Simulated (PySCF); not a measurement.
# Atomic charges against the basis set

Compound: C₃H₆BNO₂.
Numbering: `[CH3:1][O:2][B:3]([C:4]#[N:5])[O:6][CH3:7]` (hydrogens: H8, H9, H10 on C1; H11, H12, H13 on C7)

PBE0 throughout (PySCF), one geometry, spherical d and f functions. The structure is a single PBE0-D3(BJ)/def2-SVP conformer in the gas phase; no vibrational or solvent corrections. Atoms taken as equivalent share a column and are averaged.

Mulliken charges (e):

```tsv
basis	functions	C1/C7	O2/O6	B3	C4	N5	H8 (×6)
STO-3G	41	-0.121	-0.243	+0.399	-0.061	-0.207	+0.099
6-31G	75	-0.255	-0.519	+0.783	-0.106	-0.265	+0.189
pcSseg-0	75	-0.347	-0.659	+1.145	-0.242	-0.346	+0.242
6-31G*	110	-0.300	-0.390	+0.534	+0.012	-0.305	+0.190
cc-pVDZ	128	+0.050	-0.159	+0.137	-0.144	-0.128	+0.059
def2-SVP	128	+0.104	-0.220	+0.145	-0.221	-0.037	+0.058
aug-cc-pVDZ	215	+0.908	-0.532	+0.792	+0.033	-0.475	-0.183
6-311+G(2d,p)	225	-0.331	-0.649	+1.446	-0.217	-0.256	+0.164
def2-TZVP	253	-0.211	-0.198	+0.307	-0.291	-0.002	+0.134
cc-pVTZ	294	-0.099	-0.147	+0.188	-0.173	-0.083	+0.093
IGLO-III	305	-0.196	-0.351	+0.675	-0.067	-0.291	+0.129
```

IAO charges (e):

```json
{"basis": "STO-3G", "functions": "41", "C1/C7": "-0.243", "O2/O6": "-0.233", "B3": "+0.324", "C4": "-0.073", "N5": "-0.148", "H8 (×6)": "+0.142"}
{"basis": "6-31G", "functions": "75", "C1/C7": "-0.237", "O2/O6": "-0.347", "B3": "+0.432", "C4": "-0.031", "N5": "-0.185", "H8 (×6)": "+0.159"}
{"basis": "pcSseg-0", "functions": "75", "C1/C7": "-0.219", "O2/O6": "-0.337", "B3": "+0.404", "C4": "-0.023", "N5": "-0.187", "H8 (×6)": "+0.153"}
{"basis": "6-31G*", "functions": "110", "C1/C7": "-0.198", "O2/O6": "-0.370", "B3": "+0.473", "C4": "-0.027", "N5": "-0.195", "H8 (×6)": "+0.147"}
{"basis": "cc-pVDZ", "functions": "128", "C1/C7": "-0.196", "O2/O6": "-0.364", "B3": "+0.455", "C4": "-0.028", "N5": "-0.190", "H8 (×6)": "+0.147"}
{"basis": "def2-SVP", "functions": "128", "C1/C7": "-0.188", "O2/O6": "-0.359", "B3": "+0.447", "C4": "-0.028", "N5": "-0.187", "H8 (×6)": "+0.144"}
{"basis": "aug-cc-pVDZ", "functions": "215", "C1/C7": "-0.204", "O2/O6": "-0.373", "B3": "+0.464", "C4": "-0.017", "N5": "-0.203", "H8 (×6)": "+0.151"}
{"basis": "6-311+G(2d,p)", "functions": "225", "C1/C7": "-0.206", "O2/O6": "-0.376", "B3": "+0.471", "C4": "-0.018", "N5": "-0.203", "H8 (×6)": "+0.152"}
{"basis": "def2-TZVP", "functions": "253", "C1/C7": "-0.203", "O2/O6": "-0.378", "B3": "+0.477", "C4": "-0.020", "N5": "-0.202", "H8 (×6)": "+0.151"}
{"basis": "cc-pVTZ", "functions": "294", "C1/C7": "-0.205", "O2/O6": "-0.377", "B3": "+0.476", "C4": "-0.022", "N5": "-0.200", "H8 (×6)": "+0.151"}
{"basis": "IGLO-III", "functions": "305", "C1/C7": "-0.206", "O2/O6": "-0.378", "B3": "+0.475", "C4": "-0.019", "N5": "-0.203", "H8 (×6)": "+0.152"}
```

Hirshfeld charges (e):

```tsv
basis	functions	C1/C7	O2/O6	B3	C4	N5	H8 (×6)
STO-3G	41	+0.058	-0.129	+0.213	-0.054	-0.179	+0.027
6-31G	75	-0.003	-0.168	+0.247	-0.009	-0.188	+0.049
pcSseg-0	75	-0.009	-0.159	+0.241	-0.007	-0.181	+0.047
6-31G*	110	-0.006	-0.160	+0.251	+0.004	-0.202	+0.047
cc-pVDZ	128	-0.019	-0.148	+0.244	-0.005	-0.188	+0.047
def2-SVP	128	-0.020	-0.154	+0.249	+0.001	-0.191	+0.048
aug-cc-pVDZ	215	-0.029	-0.167	+0.273	+0.005	-0.197	+0.052
6-311+G(2d,p)	225	-0.020	-0.172	+0.275	+0.004	-0.200	+0.051
def2-TZVP	253	-0.025	-0.167	+0.273	+0.005	-0.199	+0.051
cc-pVTZ	294	-0.027	-0.163	+0.270	+0.005	-0.196	+0.050
IGLO-III	305	-0.029	-0.169	+0.277	+0.006	-0.199	+0.052
```

ESP-fitted charges (e):

```tsv
basis	functions	C1/C7	O2/O6	B3	C4	N5	H8 (×6)
STO-3G	41	-0.329	-0.220	+0.407	+0.268	-0.410	+0.139
6-31G	75	-0.119	-0.489	+0.709	+0.275	-0.442	+0.112
pcSseg-0	75	-0.194	-0.494	+0.740	+0.277	-0.457	+0.136
6-31G*	110	-0.161	-0.350	+0.545	+0.222	-0.404	+0.110
cc-pVDZ	128	-0.125	-0.337	+0.507	+0.211	-0.389	+0.099
def2-SVP	128	-0.099	-0.379	+0.565	+0.222	-0.401	+0.095
aug-cc-pVDZ	215	-0.205	-0.332	+0.544	+0.244	-0.423	+0.118
6-311+G(2d,p)	225	-0.219	-0.344	+0.575	+0.221	-0.415	+0.124
def2-TZVP	253	-0.206	-0.339	+0.565	+0.224	-0.414	+0.119
cc-pVTZ	294	-0.199	-0.337	+0.558	+0.217	-0.407	+0.117
IGLO-III	305	-0.198	-0.340	+0.560	+0.229	-0.417	+0.117
```

Some averages cover members that differ in this geometry, most widely: H8 (×6), ESP-fitted in 6-31G +0.073 to +0.139; H8 (×6), ESP-fitted in aug-cc-pVDZ +0.082 to +0.143; H8 (×6), ESP-fitted in pcSseg-0 +0.100 to +0.160; H8 (×6), ESP-fitted in IGLO-III +0.082 to +0.141 e.

Problem. Which scheme is steadiest as the basis changes?

Solution. Largest range over the bases for any column: Hirshfeld 0.09 e, IAO 0.15 e, ESP-fitted 0.33 e, Mulliken 1.31 e. Hirshfeld charges move least and Mulliken charges most, counted in e. Without the minimal STO-3G basis the ranges are Hirshfeld 0.04, IAO 0.07, ESP-fitted 0.23, Mulliken 1.31 e.

Problem. How much do the charges still move between the two largest bases, cc-pVTZ and IGLO-III?

Solution. At most, over all atoms: Mulliken 0.487 e, IAO 0.004 e, Hirshfeld 0.007 e, ESP-fitted 0.012 e.

Problem. What do the same runs give for the total energy, the frontier levels and the dipole moment?

Solution. 
```tsv
basis	energy (Eh)	HOMO (eV)	LUMO (eV)	μ (D)
STO-3G	-343.1767	-5.57	2.51	1.72
6-31G	-347.5321	-8.47	-0.87	0.80
pcSseg-0	-346.8528	-8.58	-0.97	0.80
6-31G*	-347.6454	-8.50	-0.71	1.47
cc-pVDZ	-347.6714	-8.54	-0.78	1.49
def2-SVP	-347.3945	-8.61	-0.89	1.35
aug-cc-pVDZ	-347.6928	-8.74	-1.14	1.66
6-311+G(2d,p)	-347.7565	-8.77	-1.17	1.61
def2-TZVP	-347.7874	-8.75	-1.09	1.63
cc-pVTZ	-347.7763	-8.72	-1.03	1.61
IGLO-III	-347.7940	-8.75	-1.14	1.64
```

The dipole is fixed by the density alone, so its range of 0.92 D shows that the density itself changes with the basis, not only its division among atoms.

Timing: 11 timed runs behind this (inputs of 13 atoms) took 3.4 to 42 s of wall time each (median 11 s), on one thread of Arm Neoverse V1. Among them: PBE0/STO-3G NMR shielding, 3.4 s; PBE0/6-31G NMR shielding, 6.7 s; PBE0/def2-SVP NMR shielding, 10 s; PBE0/6-311+G(2d,p) NMR shielding, 25 s; PBE0/def2-TZVP NMR shielding, 30 s; PBE0/IGLO-III NMR shielding, 42 s. The times give a sense of scale, and aren't a controlled comparison. The hosts were shared with other jobs, which can slow a run.
